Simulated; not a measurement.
The same ligand exchange along the group B, Al, In.

Program: an electronic-structure code. Geometries: PBE0-D4/def2-TZVP. ΔE: electronic, gas phase. CCSD(T)/CBS adds triple-zeta CCSD(T) − MP2 to the extrapolated MP2 energy (def2 sets, frozen cores). This one scheme is used for every species. DFT in def2-TZVPP. B3LYP here is the variant with VWN-RPA as its local correlation; programs differ in this. Elements past krypton have def2 core potentials. For In outer-core shells are correlated without core-valence functions, which leaves a few kJ/mol of doubt a bond. Each species was taken in one conformer, which may not be the lowest.

```
                                               reaction  B3LYP-D4 (kcal/mol)  r2SCAN-D4 (kcal/mol)  MP2/CBS(def2) (kcal/mol)
                        `CB(S)S` + H–F → `FB(S)S` + CH₄                -29.5                 -29.7                     -25.4
`[CH3][Al]([SH])[SH]` + H–F → `[F][Al]([SH])[SH]` + CH₄                -44.4                 -44.5                     -43.0
`[CH3][In]([SH])[SH]` + H–F → `[F][In]([SH])[SH]` + CH₄                -19.9                 -20.2                     -15.7
```

Question: Give the CCSD(T)/CBS values in the same order. (Best estimate.)

Answer: The calculation gave: -26.5, -42.9, -17.0 kcal/mol.

Largest T1 diagnostic: 0.015, for `[F][In]([SH])[SH]`.

Wall times of runs on species here (2 to 9 atoms): PBE0-D4/def2-TZVPP single point (8 runs), 0.15 to 4.1 s each; PBE0-D4/def2-TZVP vibrational analysis (6 runs), 1.2 s to 2.8 min each. They ran on 2 to 4 threads of various AMD EPYC, Arm Neoverse and Intel Xeon processors (where recorded). Some hosts were shared, and the program was a development build.
